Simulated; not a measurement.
Cf, configuration [Xe] 4f14 5d10 5f10 6p6 7s2 6d2 (not the ground configuration). All-electron calculation, Dirac Kohn-Sham, LDA (Slater exchange, Perdew-Wang correlation), spin-unpolarised, spherical densities, finite nucleus; open shells are shared between the two j in proportion to 2j + 1; Fermi nuclear charge, rms radius 5.84 fm (estimated from 0.836 A^(1/3) + 0.57 fm). Program: a radial shooting solver on a logarithmic mesh with Libxc functionals.

Spin-orbit splittings of the eigenvalues, e(l+1/2) - e(l-1/2), with zeta = 2 splitting/(2l+1) and mean radii in bohr:

| shell | occ. | splitting (eV) | zeta (eV) | <r> j=l-1/2 | <r> j=l+1/2 |
|---|---|---|---|---|---|
| 2p | 6 | 5261 | 3507 | 0.04101 | 0.05209 |
| 3p | 6 | 1232 | 821.3 | 0.1250 | 0.1448 |
| 3d | 10 | 240.6 | 96.23 | 0.1244 | 0.1301 |
| 4p | 6 | 331.5 | 221.0 | 0.2859 | 0.3242 |
| 4d | 10 | 59.53 | 23.81 | 0.3184 | 0.3295 |
| 4f | 14 | 16.32 | 4.662 | 0.3132 | 0.3185 |
| 5p | 6 | 84.80 | 56.53 | 0.6084 | 0.6894 |
| 5d | 10 | 12.61 | 5.046 | 0.7570 | 0.7849 |
| 5f | 10 | 1.743 | 0.4979 | 1.114 | 1.148 |
| 6p | 6 | 14.05 | 9.368 | 1.425 | 1.678 |
| 6d | 2 | 0.7845 | 0.3138 | 2.699 | 2.928 |

Run time: the run behind this took 0.28 s of wall time on one thread (processor not recorded).
